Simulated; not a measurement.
Trend from Be2+ to Ra2+: ionisation energy by Delta-SCF between NIST ground configurations, and size. Method: scalar-relativistic Kohn-Sham, PBE, spin-polarised, spherical densities, finite nucleus; open shells are filled with parallel spins first (spin-orbit coupling, left out, can overturn this in heavy ions); Fermi nuclear charge, rms radius of each element as measured or else 0.836 A^(1/3) + 0.57 fm; computed with a radial shooting solver on a logarithmic mesh with Libxc functionals.

species  configuration  IE (eV)  NIST (eV)    kind  -e(HOMO) (eV)  outermost  <r> outermost (bohr)
Be2+              [He]   153.47     153.90  theory    132.28 (1s)         1s                 0.417
Mg2+              [Ne]   80.483     80.144    exp.    66.705 (2p)         2s                 0.695
Ca2+              [Ar]   50.914     50.913    exp.    43.060 (3p)         3p                  1.26
Sr2+              [Kr]   42.993     42.884    exp.    36.517 (4p)         4p                  1.55
Ba2+              [Xe]   36.248     35.844    exp.    30.908 (5p)         5p                  1.89
Ra2+              [Rn]   33.593         31  theory    28.664 (6p)         6p                  2.06

Reference values: NIST Atomic Spectra Database (exp. = measured, semi-emp. = semi-empirical, theory = theoretical value adopted there). Open shells are spherical and high-spin; term and fine-structure splittings are not resolved. Spin-orbit splitting is averaged out at the scalar-relativistic level.

Cost: 12 timed runs behind this took 0.02 to 0.26 s of wall time each (median 0.1 s), on one thread (processor not recorded).
